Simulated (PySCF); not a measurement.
C3H12GaN, charge +1, doublet, at a GFN2-xTB geometry (such geometries of metal compounds can be far from the true shape) (a state made from the parent by changing its charge; the spin is typed, not shown lowest); DF-B3LYP/6-31G** (PySCF).

Input for PySCF:
```python
from pyscf import gto, scf, dft

mol = gto.M(
    atom='''
Ga   -0.127611    0.067919    0.105565
C     0.098464    2.117438   -0.157727
H     1.106638    2.402004    0.145501
H    -0.634998    2.628543    0.466040
H    -0.074192    2.358432   -1.207216
C     0.470570   -0.728865    1.936913
H     1.451088   -0.324147    2.188517
H     0.505173   -1.815054    1.849983
H    -0.260124   -0.436259    2.690658
C    -1.806633   -0.825940   -0.747163
H    -2.683705   -0.514177   -0.180395
H    -1.690835   -1.908639   -0.693017
H    -1.890896   -0.491964   -1.781543
N     1.471704   -0.698249   -1.224705
H     1.510995   -1.719468   -1.236399
H     2.398051   -0.373254   -0.940286
H     1.342403   -0.399556   -2.193576
''',
    basis='6-31g**',
    charge=1,
    spin=1,
    verbose=4,
)

mf = dft.UKS(mol)
mf.xc = 'b3lyp'
mf.grids.radi_method = dft.radi.delley
mf = mf.density_fit(auxbasis='def2-universal-jkfit')
mf.kernel()
```

It wrote (shortened):

```
PySCF version 2.14.0

[INPUT] verbose = 4
[INPUT] num. atoms = 17
[INPUT] num. electrons = 67
[INPUT] charge = 1
[INPUT] spin (= nelec alpha-beta = 2S) = 1
[INPUT] symmetry False subgroup None
[INPUT] Mole.unit = angstrom
[INPUT] Symbol           X                Y                Z      unit          X                Y                Z       unit  Magmom
[INPUT]  1 Ga    -0.127611000000   0.067919000000   0.105565000000 AA   -0.241149840482   0.128348308654   0.199488938340 Bohr   0.0
[INPUT]  2 C      0.098464000000   2.117438000000  -0.157727000000 AA    0.186069993129   4.001377905747  -0.298060832449 Bohr   0.0
[INPUT]  3 H      1.106638000000   2.402004000000   0.145501000000 AA    2.091242739036   4.539129710110   0.274957040850 Bohr   0.0
[INPUT]  4 H     -0.634998000000   2.628543000000   0.466040000000 AA   -1.199972309647   4.967226376643   0.880687963092 Bohr   0.0
[INPUT]  5 H     -0.074192000000   2.358432000000  -1.207216000000 AA   -0.140202560634   4.456790563410  -2.281307613193 Bohr   0.0
[INPUT]  6 C      0.470570000000  -0.728865000000   1.936913000000 AA    0.889248422437  -1.377355231781   3.660235097110 Bohr   0.0
[INPUT]  7 H      1.451088000000  -0.324147000000   2.188517000000 AA    2.742158902643  -0.612549054099   4.135697748955 Bohr   0.0
[INPUT]  8 H      0.505173000000  -1.815054000000   1.849983000000 AA    0.954638615525  -3.429954961296   3.495961205101 Bohr   0.0
[INPUT]  9 H     -0.260124000000  -0.436259000000   2.690658000000 AA   -0.491563118426  -0.824410029377   5.084606714870 Bohr   0.0
[INPUT] 10 C     -1.806633000000  -0.825940000000  -0.747163000000 AA   -3.414041577601  -1.560800395323  -1.411933440408 Bohr   0.0
[INPUT] 11 H     -2.683705000000  -0.514177000000  -0.180395000000 AA   -5.071467449126  -0.971653709550  -0.340897144241 Bohr   0.0
[INPUT] 12 H     -1.690835000000  -1.908639000000  -0.693017000000 AA   -3.195215071829  -3.606804980664  -1.309612329668 Bohr   0.0
[INPUT] 13 H     -1.890896000000  -0.491964000000  -1.781543000000 AA   -3.573275570036  -0.929677223146  -3.366628349136 Bohr   0.0
[INPUT] 14 N      1.471704000000  -0.698249000000  -1.224705000000 AA    2.781117496427  -1.319499376751  -2.314357033385 Bohr   0.0
[INPUT] 15 H      1.510995000000  -1.719468000000  -1.236399000000 AA    2.855366725587  -3.249323599954  -2.336455490686 Bohr   0.0
[INPUT] 16 H      2.398051000000  -0.373254000000  -0.940286000000 AA    4.531659622739  -0.705347834898  -1.776883018763 Bohr   0.0
[INPUT] 17 H      1.342403000000  -0.399556000000  -2.193576000000 AA    2.536774018795  -0.755051411427  -4.145257873419 Bohr   0.0

nuclear repulsion = 382.480325076899
number of shells = 72
number of NR pGTOs = 287
number of NR cGTOs = 148
basis = 6-31g**
ecp = {}

******** <class 'pyscf.df.df_jk.DFUKS'> ********
method = DFUKS
initial guess = minao
damping factor = 0
level_shift factor = 0
DIIS = <class 'pyscf.scf.diis.CDIIS'>
diis_start_cycle = 1
diis_space = 8
diis_damp = 0
SCF conv_tol = 1e-09
SCF conv_tol_grad = None
SCF max_cycles = 50
direct_scf = False
number electrons alpha = 34  beta = 33
XC library pyscf.dft.libxc version 7.1.2
    S. Lehtola, C. Steigemann, M. J. T. Oliveira, and M. A. L. Marques,  SoftwareX 7, 1–5 (2018)
XC functionals = b3lyp
    P. J. Stephens, F. J. Devlin, C. F. Chabalowski, and M. J. Frisch,  J. Phys. Chem. 98, 11623 (1994)
radial grids: B. Delley radial grids. Ref. JCP 104, 9848 (1996); DOI:10.1063/1.471749. log2 algorithm
becke partition: Becke, JCP 88, 2547 (1988); DOI:10.1063/1.454033
pruning grids: <function nwchem_prune>
grids dens level: 3
symmetrized grids: False
atomic radii adjust function: <function treutler_atomic_radii_adjust>
small_rho_cutoff = 0
Set gradient conv threshold to 3.16228e-05
tot grids = 210264
******** <class 'pyscf.df.df.DF'> ********
auxbasis = def2-universal-jkfit
init E= -2100.16266655616

cycle= 1 E= -2100.56560733655  delta_E= -0.403  |g|= 0.521  |ddm|= 2.37
cycle= 2 E= -2100.38408907336  delta_E= 0.182  |g|= 0.79  |ddm|=  1.3
cycle= 3 E= -2100.62956311087  delta_E= -0.245  |g|= 0.237  |ddm|= 1.08
cycle= 4 E= -2100.66354683679  delta_E= -0.034  |g|= 0.0505  |ddm|= 0.206
cycle= 5 E= -2100.66541793794  delta_E= -0.00187  |g|= 0.0211  |ddm|= 0.0815
cycle= 6 E= -2100.66548781913  delta_E= -6.99e-05  |g|= 0.0197  |ddm|= 0.0492
cycle= 7 E= -2100.66571848055  delta_E= -0.000231  |g|= 0.00598  |ddm|= 0.03
cycle= 8 E= -2100.66574272347  delta_E= -2.42e-05  |g|= 0.00242  |ddm|= 0.0113
cycle= 9 E= -2100.66574855048  delta_E= -5.83e-06  |g|= 0.00138  |ddm|= 0.00566
cycle= 10 E= -2100.66575042701  delta_E= -1.88e-06  |g|= 0.00131  |ddm|= 0.00376
cycle= 11 E= -2100.66575215896  delta_E= -1.73e-06  |g|= 0.0013  |ddm|= 0.00348
cycle= 12 E= -2100.66575384476  delta_E= -1.69e-06  |g|= 0.00134  |ddm|= 0.00339
cycle= 13 E= -2100.66575358123  delta_E= 2.64e-07  |g|= 0.00132  |ddm|= 0.000558
cycle= 14 E= -2100.6657525491  delta_E= 1.03e-06  |g|= 0.00129  |ddm|= 0.0021
cycle= 15 E= -2100.66573780865  delta_E= 1.47e-05  |g|= 0.000921  |ddm|= 0.0376
cycle= 16 E= -2100.66573139019  delta_E= 6.42e-06  |g|= 0.000989  |ddm|= 0.0326
cycle= 17 E= -2100.6657315607  delta_E= -1.71e-07  |g|= 0.000692  |ddm|= 0.00281
cycle= 18 E= -2100.66573156196  delta_E= -1.26e-09  |g|= 7.69e-05  |ddm|= 0.012
cycle= 19 E= -2100.66573155317  delta_E= 8.79e-09  |g|= 0.000144  |ddm|= 0.00201
cycle= 20 E= -2100.66573157079  delta_E= -1.76e-08  |g|= 7.58e-05  |ddm|= 0.00078
cycle= 21 E= -2100.66573155941  delta_E= 1.14e-08  |g|= 8.04e-05  |ddm|= 0.00198
cycle= 22 E= -2100.66573156349  delta_E= -4.08e-09  |g|= 3.86e-05  |ddm|= 0.000157
cycle= 23 E= -2100.66573156445  delta_E= -9.55e-10  |g|= 1.38e-05  |ddm|= 0.000482
Extra cycle  E= -2100.66573156434  delta_E= 1.11e-10  |g|= 2.11e-05  |ddm|= 4.1e-05
converged SCF energy = -2100.66573156434  <S^2> = 0.76209582  2S+1 = 2.0120595
```
